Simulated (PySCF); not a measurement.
Mapped SMILES: `[N:1]#[C:2]/[CH:3]=[C:4]1[CH:5]=[CH:6]/[C:7](=[CH:8]/[F:9])[SiH2:10]/1`; H(Xn) means a hydrogen on atom n.

Computational details: shieldings: GIAO PBE0/pcSseg-1, geometry from GFN2-xTB, in PySCF 2.14 (non-relativistic Hamiltonian, gas phase, single conformer, fast rotation and ring inversion assumed for equivalent nuclei).

Chemical shifts δ = σref − σ; TMS for ¹³C (186.93 ppm), all at this level.

Do the ¹³C shifts follow the atomic charges (in e)? Tabulate both.

## Answers


```csv
atoms,hybridisation,δ (ppm),σ para (ppm),Hirshfeld,IAO,Mulliken,ESP-fitted
C4,sp2,170.0,-245,-0.06,-0.21,-0.40,+0.03
C8,sp2,168.5,-227,+0.06,+0.17,+0.35,-0.01
C6,sp2,149.8,-214,-0.03,-0.11,-0.01,-0.24
C5,sp2,145.2,-209,-0.05,-0.16,-0.06,-0.14
C2,sp,125.1,-198,+0.07,+0.13,+0.08,+0.48
C7,sp2,125.1,-203,-0.12,-0.32,-0.54,-0.11
C3,sp2,109.9,-173,-0.04,-0.20,-0.04,-0.46
```

Correlation coefficients of δ with charge over these carbons: Hirshfeld +0.16, IAO +0.27, Mulliken +0.17, ESP-fitted +0.17; with the paramagnetic shielding -0.95. Among the 6 sp2 carbons alone: Hirshfeld +0.49, IAO +0.57, Mulliken +0.27, ESP-fitted +0.83. With so few points, grouped by hybridisation, these coefficients are fragile. Charge is one influence among several: hybridisation and low-lying excitations act through the paramagnetic term.

Shifts are as computed. Against solution values, carbons near 30 ppm lie about +3 ppm off and those near 130 ppm about +5 ppm. Of 1309 compounds with measured shifts, 239 miss one by over three times the rms of a fit or turn the order of signals round; such compounds aren't used in these exercises.

Timing: the PBE0/pcSseg-1 NMR shielding run behind this (16 atoms in its input) needed 78 s of wall time on one thread of Arm Neoverse N1, with a peak memory of 0.92 GiB. The host was shared with other jobs, which can slow a run.
